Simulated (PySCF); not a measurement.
# Computed structure and properties of [No(HCN)]2+

System: [No(HCN)]2+ (singlet); start: template (C∞v). Method: PySCF 2.14.0, RKS PBE0, No Stuttgart RSC 1997 with ECP60, N def2-SVP, C def2-SVP, H def2-SVP; non-relativistic Hamiltonian with scalar-relativistic core potentials where named; density fitting; no spin-orbit coupling.

Input of the relaxation:

```python
mol = gto.M(atom='''
No     0.00000     0.00000    -0.30555
N      0.00000     0.00000     2.33245
C      0.00000     0.00000     3.49245
H      0.00000     0.00000     4.56245''',
    basis={'No': 'Stuttgart RSC 1997', 'N': 'def2-SVP', 'C': 'def2-SVP', 'H': 'def2-SVP'},
    ecp={'No': 'Stuttgart RSC 1997'},
    charge=2, spin=0)
mf = dft.RKS(mol, xc='PBE0')
mf.grids.atom_grid = (50, 194)  # f atoms: unpruned, at least (60, 302)
mf = mf.density_fit()  # fitting sets: No AutoAux, N def2-universal-JKFIT, C def2-universal-JKFIT, H def2-universal-JKFIT
mf.conv_tol = 1e-08; mf.max_cycle = 55
mf.kernel(dm0)  # dm0: converged density of the start geometry
# quasi-Newton relaxation in Cartesian coordinates to a largest gradient under 0.00045 Eh/bohr, steps kept in the point group
```

Run from Python with OMP_NUM_THREADS=2; the lines above give its settings. Where DIIS fails, smearing, a level shift and second-order steps follow.
It took 36 s on 2 threads of Arm Neoverse V2, with other jobs on the host, from the converged density of the start.

Course of the relaxation:

| step | energy above end (eV) | largest force component within the symmetry (eV/Å) |
| --- | --- | --- |
| 0 | 0.2326 | 2.092 |
| 1 | 0.1008 | 2.010 |
| 2 | 0.0476 | 1.802 |
| 3 | 0.0029 | 0.411 |
| 4 | 0.0001 | 0.150 |
| 5 | 0.0000 | 0.028 |
| 6 | 0.0000 | 0.004 |

Relaxed geometry (C∞v):

```xyz
4

No    0.0000    0.0000   -0.0937
N     0.0000    0.0000    2.2583
C     0.0000    0.0000    3.4106
H     0.0000    0.0000    4.5065
```

```
     contact      Å
No1–N2 (HCN)  2.352
```

On the finer grid (75, 302):

* HOMO: -19.80 eV
* LUMO: -12.62 eV
* Dipole about the centre of mass: 4.91 D
* Set of Mulliken populations of No1 outside the core potential: s 4.09, p 12.03, d 10.13, f 14.00
* D3(BJ) dispersion energy (not in the energies): -0.072 eV

| atom | Mulliken (e) | Löwdin (e) | spin (e) |
| --- | --- | --- | --- |
| No1 | 1.75 | 1.62 | 0.00 |
| N2 | -0.19 | -0.07 | 0.00 |
| C3 | 0.20 | 0.32 | 0.00 |
| H4 | 0.24 | 0.13 | 0.00 |

On the grid (50, 194), as all that follows. Harmonic modes: a minimum; lowest 217 cm⁻¹ (negative: unstable), highest 3340 cm⁻¹, zero-point energy 0.497 eV.

Taking off one HCN (charge 0, singlet; the rest: singlet) in vacuum, both parts rigid, costs 2.90 eV; the small basis without counterpoise inflates it. Parting with an electron moved from the ligand to the metal can be far cheaper, even downhill.

Rigid scan of HCN along the line from its metal:

distance to N2 (Å), energy (eV) and a bar:
```
     2.05      0.528 ##############################
     2.15      0.203 ############
     2.25      0.044 ###
     2.35      0.000 
     2.45      0.033 ##
     2.55      0.118 #######
     2.75      0.370 #####################
```

One start shape was tried, so this needn't be the lowest isomer.

No other spin state of this charge was computed.
